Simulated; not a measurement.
Gas-phase electronic energies from the program, PBE0-D4/def2-TZVP geometries. CCSD(T)/CBS is the MP2 limit (def2-TZVPP, def2-QZVPP) plus CCSD(T) − MP2 in def2-TZVPP, frozen cores. This one scheme is used for every species. Functionals use def2-TZVPP. B3LYP here is the variant with VWN-RPA as its local correlation; programs differ in this. For Ga outer-core shells are correlated without core-valence functions, which leaves a few kJ/mol of doubt a bond. Scalar relativity is left out up to krypton. One conformer a species, not always the lowest.

Consider the ligand exchange at a Ga–O bond: `C[N](C)[Ga]([NH2])[OH]` + H₂S → `C[N](C)[Ga]([NH2])[SH]` + H₂O.

```tsv
level	ΔE (kcal/mol)	difference from CCSD(T)/CBS
PBE-D4	-9.9	-0.5
r2SCAN-D4	-9.0	0.4
PBE0-D4	-10.5	-1.1
B3LYP-D4	-8.7	0.7
ωB97X-V	-8.0	1.4
ωB97M-V	-8.7	0.7
B2PLYP	-7.6	1.8
PBE	-9.0	0.4
r2SCAN	-8.7	0.7
PBE0	-9.7	-0.3
B3LYP	-7.2	2.2
HF/def2-TZVPP	-6.9	2.5
MP2/def2-TZVPP	-9.0	0.4
SCS-MP2/def2-TZVPP	-7.6	1.8
CCSD/def2-TZVPP	-7.8	1.6
CCSD(T)/def2-TZVPP	-8.2	1.2
HF/def2-QZVPP	-6.6	2.8
MP2/def2-QZVPP	-9.6	-0.2
SCS-MP2/def2-QZVPP	-8.2	1.2
HF/CBS(def2)	-6.6	2.8
MP2/CBS(def2)	-10.2	-0.8
CCSD/CBS(def2)	-9.0	0.4
CCSD(T)/CBS	-9.4	0
```

Largest T1 diagnostic among the species: 0.013.

In def2-TZVPP, CCSD(T) changes the Hartree–Fock value by −1.3 kcal/mol (the triples alone add −0.4 kcal/mol) and MP2 changes it by −2.1 kcal/mol. The D4 term adds −1.5 kcal/mol with B3LYP and −0.9 kcal/mol with PBE0; it sums over pairs of atoms, weighted by their polarisabilities, and B3LYP, whose exchange is more repulsive, gets the larger term.

CCSD(T)/CBS has its own doubt, a few kJ/mol and more with outer-core shells, so smaller differences from it don't rank the levels.

Wall-clock times of runs on species here (3 to 15 atoms): B97M-V/def2-TZVPP single point (2 runs), 0.55 s each on 2 threads; MP2/def2-QZVPP single point (2 runs), 7.5 to 17 s each on one NVIDIA H100 GPU, with 2 threads. The processor was AMD EPYC 7R13 (where recorded). Some hosts and some GPUs were shared with other jobs. The program was a development build.
